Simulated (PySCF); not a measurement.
**Peak assignment**

Atom-mapped SMILES (the numbers label the heavy atoms): `[CH:1]#[C:2][SiH2:3][Si@H:4]1[CH2:5][C@H:6]([C:7]#[N:8])[CH2:9]1`. Each H is labelled by its parent atom. Ha(C5), Ha(C9) are cis to Si3 on the ring; Hb(C5), Hb(C9) are trans to Si3 on the ring.

[PySCF 2.14.0 with density-fitted response routines: shielding tensors at PBE0/pcSseg-1 (GIAO); coordinates at the GFN2-xTB level; isolated molecule; rapidly exchanging positions averaged; no relativistic terms; one computed conformer]

Shifts are taken against calculated references (same method and geometry level): TMS for ¹³C (σref 186.93) and ¹H (σref 31.72).

Q: Assign these signals to the numbered atoms. ¹³C{¹H} NMR (computed): δ 128.8, 107.1, 83.2, 22.0, 17.8.

A: 
| δ (ppm) | atoms | environment | reason |
| --- | --- | --- | --- |
| 128.8 | C7 | nitrile carbon | typical of a nitrile |
| 107.1 | C1 | terminal alkyne carbon | – |
| 83.2 | C2 | alkyne carbon | sp carbons lie upfield of alkene carbons because the cylindrical π system leaves one tensor component strongly shielded |
| 22.0 | C6 | sp3 CH α to a nitrile | aliphatic region, no heteroatom directly attached |
| 17.8 | C5/C9 | sp3 CH2 bonded to Si | – |

Q: Assign these signals to the numbered atoms. ¹H NMR (300 MHz, computed): δ 5.02 (m, 1H), 4.41 (m, 2H), 3.37 (m, 1H), 2.12 (m, 2H), 2.05 (t, 1H), 1.91 (m, 2H).

A: 
5.02 → H(Si4), hydrogen on a silicon bonded to 2 C, Si, in a 4-membered ring
4.41 → H(Si3), hydrogen on a silicon bonded to C, Si
3.37 → H(C6), hydrogen on an sp3 CH α to a nitrile
2.12 → Hb(C5)/Hb(C9), hydrogen on an sp3 CH2 bonded to Si
2.05 → H(C1), hydrogen on a terminal alkyne carbon: it lies on the axis of the triple bond, in its shielding cone
1.91 → Ha(C5)/Ha(C9), hydrogen on an sp3 CH2 bonded to Si

Hb(C5)/Hb(C9) and H(C1) lie closer than the usual error of such a calculation, so a measured spectrum could show them in the other order.

Shifts are as computed. Against solution values, carbons near 30 ppm lie about +3 ppm off and those near 130 ppm about +5 ppm. Of 1211 compounds with measured shifts, 218 miss one by over three times the rms of a fit or turn the order of signals round; such compounds aren't used in these exercises. Multiplicities follow the n + 1 count of equivalent neighbours, as no J values were calculated; m marks all less simple cases, F and P coupling included.

Time and hardware: the PBE0/pcSseg-1 NMR shielding run behind this (18 atoms in its input) took 68 s of wall time on one thread of Arm Neoverse N1, with a peak memory of 1 GiB. The host was shared, so the time is rough.
